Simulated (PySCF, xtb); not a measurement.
C₄H₁₀B, SMILES [B](CC)CC, multiplicity 2.

The structure is a stationary point at r2SCAN-D4/def2-SVP. The isomer is the one that the SMILES or the coordinates give; other isomers of the formula were not compared. One conformer was computed; it need not be the lowest.

These are IEF-PCM-PBE0/def2-SVP (PySCF 2.14.0) values and carry that method's errors.

The values are the electrostatic part of the solvation free energy, E(continuum) − E(gas) at the gas-phase geometry, in a cavity of scaled van der Waals radii (PySCF's table); cavitation and dispersion terms are not included. The dipole moment in vacuum is 1.09 D.

Q: Estimate the values in water (ε = 78.36), tetrahydrofuran (ε = 7.43), methanol (ε = 32.61). (The exact figures need the calculation; the answer reports its results.)

A: 
```
solvent              ε  ΔG(elec) (kcal/mol)  dipole (D)
---------------  -----  -------------------  ----------
water            78.36                 -1.6        1.47
tetrahydrofuran   7.43                 -1.3        1.38
methanol         32.61                 -1.6        1.46
```

For comparison, GFN2-xTB/ALPB(water) (xtb, at the GFN2-xTB geometry, all terms of that model) gives -0.6 kcal/mol.
